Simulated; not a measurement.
The molybdenum ion Mo+, configuration [Kr] 4d(3/2: 3, 5/2: 1) 5s1 (not the ground configuration). All-electron calculation, Dirac Kohn-Sham, PBE, spin-unpolarised, spherical densities, finite nucleus; Fermi nuclear charge, rms radius 4.4091 fm. Program: a radial shooting solver on a logarithmic mesh with Libxc functionals.

Normalised radial functions P(r) = r R(r) (large component), r in bohr:

r	4d5/2
0.005781	0.0001
0.006676	0.0001
0.00771	0.0002
0.008904	0.0003
0.01028	0.0005
0.01188	0.0007
0.01372	0.0011
0.01584	0.0016
0.01829	0.0023
0.02113	0.0035
0.0244	0.0051
0.02818	0.0074
0.03254	0.0108
0.03758	0.0155
0.0434	0.0221
0.05013	0.0312
0.05789	0.0434
0.06686	0.0597
0.07721	0.0807
0.08917	0.1072
0.103	0.1395
0.118	0.1752
0.1363	0.2174
0.1574	0.2619
0.1817	0.3047
0.2099	0.3407
0.2424	0.3633
0.2799	0.3651
0.3233	0.3391
0.3734	0.2802
0.4312	0.1865
0.498	0.0602
0.5751	-0.0917
0.6642	-0.2576
0.767	-0.4231
0.8858	-0.5722
1.023	-0.6889
1.181	-0.7614
1.364	-0.7844
1.576	-0.7608
1.82	-0.6990
2.102	-0.6106
2.408	-0.5135
2.781	-0.4067
3.212	-0.3043
3.709	-0.2133
4.284	-0.1389
4.947	-0.0833
5.713	-0.0453
6.598	-0.0219
7.62	-0.0092
8.8	-0.0033
10.16	-0.0010

4d5/2: eigenvalue -12.622 eV, 1 radial node at r = 0.528 bohr, <r> = 1.80 bohr, 90 % of the charge inside 2.89 bohr.

Timing: the calculation behind this took 0.16 s of wall time on one thread (processor not recorded).
